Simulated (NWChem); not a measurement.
System: C2H10AlN; SMILES of its parts N.[CH3][AlH][CH3]

Here is an NWChem input.

```
start job
memory heap 200 mb stack 900 mb global 1100 mb
geometry units angstroms noautosym nocenter noautoz
  Al     0.224049     0.000449    -0.499896
  H     -0.012523     0.000458    -2.106526
  C      0.826310     1.708310     0.329390
  H      0.270815     2.598881    -0.038939
  H      1.896942     1.900839     0.097576
  H      0.749401     1.705250     1.439455
  C      0.833331    -1.705439     0.328328
  H      1.904538    -1.893788     0.095732
  H      0.281003    -2.597976    -0.040015
  H      0.757140    -1.703129     1.438441
  N     -1.796717    -0.003856     0.073025
  H     -2.289042    -0.832778    -0.289297
  H     -2.292537     0.823171    -0.288929
  H     -1.914329    -0.004220     1.096538
end
basis spherical
  * library 6-31g*
end
dft
  xc hfexch
  iterations 150
  mulliken
end
task dft energy
esp
  recalculate
  probe 0.07
  range 0.3
  factor 1.0
  spacing 0.02
end
task esp
```

Output (shortened):

```
             Northwest Computational Chemistry Package (NWChem) 7.3.0
             --------------------------------------------------------

                             Geometry "geometry" -> ""
                             -------------------------

 Output coordinates in angstroms (scale by  1.889725989 to convert to a.u.)

  No.       Tag          Charge          X              Y              Z
 ---- ---------------- ---------- -------------- -------------- --------------
    1 Al                  13.0000     0.22404900     0.00044900    -0.49989600
    2 H                    1.0000    -0.01252300     0.00045800    -2.10652600
    3 C                    6.0000     0.82631000     1.70831000     0.32939000
    4 H                    1.0000     0.27081500     2.59888100    -0.03893900
    5 H                    1.0000     1.89694200     1.90083900     0.09757600
    6 H                    1.0000     0.74940100     1.70525000     1.43945500
    7 C                    6.0000     0.83333100    -1.70543900     0.32832800
    8 H                    1.0000     1.90453800    -1.89378800     0.09573200
    9 H                    1.0000     0.28100300    -2.59797600    -0.04001500
   10 H                    1.0000     0.75714000    -1.70312900     1.43844100
   11 N                    7.0000    -1.79671700    -0.00385600     0.07302500
   12 H                    1.0000    -2.28904200    -0.83277800    -0.28929700
   13 H                    1.0000    -2.29253700     0.82317100    -0.28892900
   14 H                    1.0000    -1.91432900    -0.00422000     1.09653800

 Effective nuclear repulsion energy (a.u.)     167.3020211383

  xc_inp: hfexch multiplicative factor not found.

                                 NWChem DFT Module
                                 -----------------

 Summary of "ao basis" -> "ao basis" (spherical)
 ------------------------------------------------------------------------------
       Tag                 Description            Shells   Functions and Types
 ---------------- ------------------------------  ------  ---------------------
 Al                          6-31g*                  8       18   4s3p1d
 H                           6-31g*                  2        2   2s
 C                           6-31g*                  6       14   3s2p1d
 N                           6-31g*                  6       14   3s2p1d

            General Information
            -------------------
          SCF calculation type: DFT
          Wavefunction type:  closed shell.
          No. of atoms     :    14
          No. of electrons :    42
           Alpha electrons :    21
            Beta electrons :    21
          Charge           :     0
          Spin multiplicity:     1
          Use of symmetry is: off; symmetry adaption is: off
          Maximum number of iterations: 150
          AO basis - number of functions:    80
                     number of shells:    46
          Convergence on energy requested:  1.00D-06
          Convergence on density requested:  1.00D-05
          Convergence on gradient requested:  5.00D-04

              XC Information
              --------------
                     Hartree-Fock (Exact) Exchange  1.000

      Superposition of Atomic Density Guess
      -------------------------------------

 Sum of atomic energies:        -376.45522264

      Non-variational initial energy
      ------------------------------

 Total energy =    -378.399665
 1-e energy   =    -848.031740
 2-e energy   =     302.330054
 HOMO         =      -0.326027
 LUMO         =       0.057474

     ---------------------------------------------
      Total Density - Mulliken Population Analysis
     ---------------------------------------------

    Atom       Charge   Shell Charges
 -----------   ------   -------------------------------------------------------
    1 Al  13    12.27   2.00  2.00  5.97  0.81  0.94  0.20  0.21  0.15
    2 H    1     1.21   0.49  0.72
    3 C    6     7.14   2.00  0.73  2.13  0.75  1.52  0.02
    4 H    1     0.75   0.45  0.30
    5 H    1     0.75   0.45  0.30
    6 H    1     0.75   0.45  0.30
    7 C    6     7.14   2.00  0.73  2.13  0.75  1.52  0.02
    8 H    1     0.75   0.45  0.30
    9 H    1     0.75   0.45  0.30
   10 H    1     0.75   0.45  0.30
   11 N    7     8.09   2.00  0.80  2.54  0.86  1.88  0.02
   12 H    1     0.55   0.40  0.15
   13 H    1     0.55   0.40  0.15
   14 H    1     0.55   0.40  0.15

   convergence    iter        energy       DeltaE   RMS-Dens  Diis-err
 ---------------- ----- ----------------- --------- --------- ---------
 d= 0,ls=0.0,diis     1   -377.8620361862 -5.45D+02  6.36D-03  3.92D-01
 d= 0,ls=0.0,diis     2   -377.9222121154 -6.02D-02  2.22D-03  4.27D-02
 d= 0,ls=0.0,diis     3   -377.9286231488 -6.41D-03  7.67D-04  3.65D-03
 d= 0,ls=0.0,diis     4   -377.9293165390 -6.93D-04  1.14D-04  6.98D-05
 d= 0,ls=0.0,diis     5   -377.9293303655 -1.38D-05  4.64D-05  4.97D-06
  Resetting Diis
 d= 0,ls=0.0,diis     6   -377.9293316782 -1.31D-06  1.13D-05  5.82D-07
 d= 0,ls=0.0,diis     7   -377.9293317854 -1.07D-07  2.07D-06  3.15D-08

         Total DFT energy =     -377.929331785414
      One electron energy =     -852.955993974729
           Coulomb energy =      346.418237021225
    Exchange-Corr. energy =      -38.693595970227
 Nuclear repulsion energy =      167.302021138317

 Numeric. integr. density =        0.000000000000

                       DFT Final Molecular Orbital Analysis
                       ------------------------------------

 Vector   19  Occ=2.000000D+00  E=-4.489745D-01
              MO Center=  1.8D-01,  3.3D-04, -4.8D-01, r^2= 3.9D+00
   Bfn.  Coefficient  Atom+Function         Bfn.  Coefficient  Atom+Function
  ----- ------------  ---------------      ----- ------------  ---------------
     6      0.303311   1 Al s                63     -0.249026  11 N  px
    67     -0.222999  11 N  px               20      0.205589   2 H  s
    66     -0.168561  11 N  s                24     -0.162751   3 C  py
     2     -0.161779   1 Al s                44      0.162243   7 C  py
    19      0.159888   2 H  s                43     -0.131273   7 C  px

 Vector   20  Occ=2.000000D+00  E=-3.672238D-01
              MO Center=  3.0D-01,  7.2D-04, -9.8D-01, r^2= 3.4D+00
   Bfn.  Coefficient  Atom+Function         Bfn.  Coefficient  Atom+Function
  ----- ------------  ---------------      ----- ------------  ---------------
    20      0.351306   2 H  s                 9     -0.282690   1 Al pz
    19      0.246441   2 H  s                24      0.154434   3 C  py
    44     -0.154210   7 C  py                5      0.128943   1 Al pz
    25      0.120401   3 C  pz               45      0.120303   7 C  pz
    28      0.114556   3 C  py               48     -0.114359   7 C  py

 Vector   21  Occ=2.000000D+00  E=-3.622199D-01
              MO Center=  6.8D-01,  1.2D-03,  1.5D-01, r^2= 3.5D+00
   Bfn.  Coefficient  Atom+Function         Bfn.  Coefficient  Atom+Function
  ----- ------------  ---------------      ----- ------------  ---------------
     8      0.297668   1 Al py               24     -0.292827   3 C  py
    44     -0.292494   7 C  py               28     -0.222049   3 C  py
    48     -0.221764   7 C  py                4     -0.140399   1 Al py
    26      0.141052   3 C  s                46     -0.141047   7 C  s
    25     -0.116737   3 C  pz               45      0.116535   7 C  pz

 Vector   22  Occ=0.000000D+00  E= 1.317349D-01
              MO Center= -1.1D+00, -2.2D-03, -2.6D-01, r^2= 6.5D+00
   Bfn.  Coefficient  Atom+Function         Bfn.  Coefficient  Atom+Function
  ----- ------------  ---------------      ----- ------------  ---------------
    66      1.212070  11 N  s                11      0.951424   1 Al px
    10     -0.497726   1 Al s                80     -0.367661  14 H  s
    76     -0.342634  12 H  s                78     -0.342686  13 H  s
    13     -0.229770   1 Al pz                6      0.197972   1 Al s
    38     -0.156166   5 H  s                56     -0.156148   8 H  s

 Vector   23  Occ=0.000000D+00  E= 1.725534D-01
              MO Center= -1.6D-01,  2.7D-02, -1.0D+00, r^2= 7.5D+00
   Bfn.  Coefficient  Atom+Function         Bfn.  Coefficient  Atom+Function
  ----- ------------  ---------------      ----- ------------  ---------------
    12      1.619754   1 Al py               26     -0.697953   3 C  s
    46      0.667624   7 C  s                68     -0.333648  11 N  py
    78      0.192853  13 H  s                76     -0.181677  12 H  s
    47     -0.142200   7 C  px               27      0.139108   3 C  px
    64     -0.117119  11 N  py               29      0.106605   3 C  pz

 Vector   24  Occ=0.000000D+00  E= 1.726335D-01
              MO Center=  1.1D+00, -2.5D-02, -2.2D-02, r^2= 6.5D+00
   Bfn.  Coefficient  Atom+Function         Bfn.  Coefficient  Atom+Function
  ----- ------------  ---------------      ----- ------------  ---------------
    10      1.227954   1 Al s                46     -0.898828   7 C  s
    26     -0.875457   3 C  s                11      0.843675   1 Al px
    66     -0.593253  11 N  s                80      0.404640  14 H  s
    13      0.343677   1 Al pz               76      0.328802  12 H  s
     6     -0.321564   1 Al s                78      0.322361  13 H  s

     ---------------------------------------------
      Total Density - Mulliken Population Analysis
     ---------------------------------------------

    Atom       Charge   Shell Charges
 -----------   ------   -------------------------------------------------------
    1 Al  13    12.14   2.00  2.00  5.98  0.64  1.06  0.12  0.14  0.19
    2 H    1     1.24   0.48  0.76
    3 C    6     6.82   2.00  0.63  2.01  0.76  1.40  0.03
    4 H    1     0.86   0.51  0.35
    5 H    1     0.84   0.51  0.34
    6 H    1     0.86   0.51  0.35
    7 C    6     6.82   2.00  0.63  2.01  0.76  1.40  0.03
    8 H    1     0.84   0.51  0.34
    9 H    1     0.86   0.51  0.35
   10 H    1     0.86   0.51  0.35
   11 N    7     8.08   2.00  0.76  2.47  0.96  1.86  0.03
   12 H    1     0.58   0.48  0.10
   13 H    1     0.58   0.48  0.10
   14 H    1     0.59   0.48  0.11

     -------------------------------------------
      Total Density - Lowdin Population Analysis
     -------------------------------------------

    Atom       Charge   Shell Charges
 -----------   ------   -------------------------------------------------------
    1 Al  13    12.67   2.00  1.98  5.90  0.50  1.18  0.29  0.49  0.33
    2 H    1     1.15   0.48  0.67
    3 C    6     6.63   1.99  0.55  1.84  0.49  1.71  0.05
    4 H    1     0.88   0.49  0.39
    5 H    1     0.87   0.48  0.38
    6 H    1     0.88   0.49  0.39
    7 C    6     6.63   1.99  0.55  1.84  0.49  1.71  0.05
    8 H    1     0.87   0.48  0.38
    9 H    1     0.88   0.49  0.39
   10 H    1     0.88   0.49  0.39
   11 N    7     7.52   1.99  0.72  2.32  0.58  1.86  0.05
   12 H    1     0.71   0.46  0.26
   13 H    1     0.71   0.46  0.26
   14 H    1     0.72   0.46  0.26

     Multipole analysis of the density
     ---------------------------------

     L   x y z        total         alpha         beta         nuclear
     -   - - -        -----         -----         ----         -------
     0   0 0 0     -0.000000    -21.000000    -21.000000     42.000000

     1   1 0 0     -2.000904     -0.664905     -0.664905     -0.671095
     1   0 1 0     -0.004276      0.004685      0.004685     -0.013646
     1   0 0 1      0.701462      0.952730      0.952730     -1.203999

     2   2 0 0    -18.452114   -105.977548   -105.977548    193.502982
     2   1 1 0      0.023359      0.046394      0.046394     -0.069429
     2   1 0 1     -1.322203     -5.420533     -5.420533      9.518862
     2   0 2 0    -29.475007   -126.947728   -126.947728    224.420449
     2   0 1 1     -0.002739     -0.038620     -0.038620      0.074502
     2   0 0 2    -29.611669    -40.791979    -40.791979     51.972289

                     NWChem Electrostatic Potential Fit Module
                     -----------------------------------------

 Atom parameters

 Number of atoms is                                   14
 Number of basis functions is                         80

 Grid parameters

 Maximum number of grid points is                  52674
 Number of grid points is                          52673
 Grid range                                     0.300000 nm
 Grid spacing                                   0.020000 nm
 Probe radius                                   0.070000 nm
 Atom radius factor                             1.000000

 Atomic radii

    1    0.100000
    6    0.147000
    7    0.140000
   13    0.195000
 FASTESP  F
  using M.O. file = ./job.movecs

    Atom              Coordinates                           Charge

                                                  ESP

    1 Al    0.022405    0.000045   -0.049990    0.711214
    2 H    -0.001252    0.000046   -0.210653   -0.371058
    3 C     0.082631    0.170831    0.032939   -0.449259
    4 H     0.027082    0.259888   -0.003894    0.038906
    5 H     0.189694    0.190084    0.009758    0.062217
    6 H     0.074940    0.170525    0.143946    0.040931
    7 C     0.083333   -0.170544    0.032833   -0.450730
    8 H     0.190454   -0.189379    0.009573    0.062919
    9 H     0.028100   -0.259798   -0.004002    0.039419
   10 H     0.075714   -0.170313    0.143844    0.040802
   11 N    -0.179672   -0.000386    0.007303   -0.508050
   12 H    -0.228904   -0.083278   -0.028930    0.260236
   13 H    -0.229254    0.082317   -0.028893    0.260199
   14 H    -0.191433   -0.000422    0.109654    0.262254
                                            ------------
                                               -0.000000

 Dipole moment                                  2.083526

 Quadrupole moment Qxx                         15.358741
                   Qyy                         -8.308558
                   Qzz                         -7.050183

 RMS deviation kJ/mol                           0.051081

 RRMS %                                        16.696372
```

Level: Hartree-Fock/6-31G* (spherical d). Structure relaxed at the PBE-D3(BJ)/def2-SVP level. Not confirmed as a minimum by frequencies.
